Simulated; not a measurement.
```yaml
crystal:
  periodic: [false, false, false]
  atoms:
    - {symbol: Ti, position_ang: [-0.264711, 0.674436, -0.035991]}
    - {symbol: C, position_ang: [-0.626182, 1.726821, -1.784923]}
    - {symbol: C, position_ang: [-0.780744, 1.857144, 1.586252]}
    - {symbol: O, position_ang: [1.466424, 0.178090, 0.060145]}
    - {symbol: Si, position_ang: [2.193769, -1.341608, 0.146336]}
    - {symbol: O, position_ang: [0.982430, -2.502853, 0.141049]}
    - {symbol: Si, position_ang: [-0.693622, -2.479482, 0.065945]}
    - {symbol: O, position_ang: [-1.194384, -0.870749, -0.019359]}
    - {symbol: H, position_ang: [-1.711839, 1.960258, -1.847692]}
    - {symbol: H, position_ang: [-0.051704, 2.678931, -1.747524]}
    - {symbol: H, position_ang: [-0.325291, 1.159896, -2.690695]}
    - {symbol: H, position_ang: [-0.146365, 2.770856, 1.583222]}
    - {symbol: H, position_ang: [-0.650074, 1.329747, 2.554420]}
    - {symbol: H, position_ang: [-1.847298, 2.155653, 1.478991]}
    - {symbol: H, position_ang: [3.066857, -1.540879, -1.054276]}
    - {symbol: H, position_ang: [2.967567, -1.448895, 1.424191]}
    - {symbol: H, position_ang: [-1.247329, -3.105630, 1.308768]}
    - {symbol: H, position_ang: [-1.137515, -3.201724, -1.168841]}
basis:
  gaussian: {orbitals: cc-pVDZ}
magnetization: {spin_polarized: true, initial_magnetization: 0}
hamiltonian: {xc: {name: B3LYP5}}
scf: {omitted_lower_state_checks: [starts]}
output: {forces: true}
```

```sh
$ dft run in.yaml --threads 2 --pin off --events-out ev --progress --plain --max-ram 32768MiB --backend cpu
```

It prints (some lines left out):

```
Functional definition: B3LYP5
1907 factors; integrals over basis functions are off by at most 1.0e-3 eV
mean field evaluation 1: about -47224.9948 eV, gradient 7.7e1 eV
mean field evaluation 2: about -46975.2427 eV, gradient 2.9e2 eV
mean field evaluation 4: about -47243.1744 eV, gradient 3.5e1 eV
mean field evaluation 8: about -47248.2460 eV, gradient 7.3e-1 eV
mean field evaluation 16: about -47248.3897 eV, gradient 5.4e-4 eV
mean field -47248.38969814 eV, -1736.3462952978 hartree, gradient 6.7e-5 eV, S^2 0.000000; 0 other end points of the search recorded, 0 dependent functions left out
reference -47248.39011719 eV, -1736.3463106977 hartree; 48, 48 occupied and 151, 151 virtual orbitals, 1907 factors
Total energy: -47248.39011719 eV, -1736.3463106977 hartree
Atom 0 at    -0.264711     0.674436    -0.035991 Å, force    -0.034969     0.091286    -0.009523 eV/Å
Atom 1 at    -0.626182     1.726821    -1.784923 Å, force    -0.041722     0.124489    -0.115408 eV/Å
Atom 2 at    -0.780744     1.857144     1.586252 Å, force    -0.059246     0.132737     0.105955 eV/Å
Atom 3 at     1.466424     0.178090     0.060145 Å, force    -0.036737     0.195791    -0.006238 eV/Å
Atom 4 at     2.193769    -1.341608     0.146336 Å, force     0.481225    -0.113759     0.022049 eV/Å
Atom 5 at     0.982430    -2.502853     0.141049 Å, force     0.061686    -0.148720     0.010323 eV/Å
Atom 6 at    -0.693622    -2.479482     0.065945 Å, force    -0.279135    -0.412276    -0.000673 eV/Å
Atom 7 at    -1.194384    -0.870749    -0.019359 Å, force    -0.106471     0.167319    -0.008569 eV/Å
Atom 8 at    -1.711839     1.960258    -1.847692 Å, force     0.192521    -0.039616    -0.002493 eV/Å
Atom 9 at    -0.051704     2.678931    -1.747524 Å, force    -0.101629    -0.166939    -0.024735 eV/Å
Atom 10 at    -0.325291     1.159896    -2.690695 Å, force    -0.057587     0.106156     0.169624 eV/Å
Atom 11 at    -0.146365     2.770856     1.583222 Å, force    -0.115252    -0.161872     0.013393 eV/Å
Atom 12 at    -0.650074     1.329747     2.554420 Å, force    -0.023894     0.100341    -0.183453 eV/Å
Atom 13 at    -1.847298     2.155653     1.478991 Å, force     0.189393    -0.051063     0.036574 eV/Å
Atom 14 at     3.066857    -1.540879    -1.054276 Å, force    -0.088769     0.020901     0.104272 eV/Å
Atom 15 at     2.967567    -1.448895     1.424191 Å, force    -0.081103     0.013523    -0.111289 eV/Å
Atom 16 at    -1.247329    -3.105630     1.308768 Å, force     0.055832     0.067302    -0.107071 eV/Å
Atom 17 at    -1.137515    -3.201724    -1.168841 Å, force     0.045858     0.074400     0.107263 eV/Å
Dipole moment:     0.012176    -0.030386     0.001808 e Å
Checks for a lower state left out: starts
```

Hardware: 2 threads of AMD EPYC 7R13 on a shared host. Wall time 20 s, peak host memory 1.1 GiB.
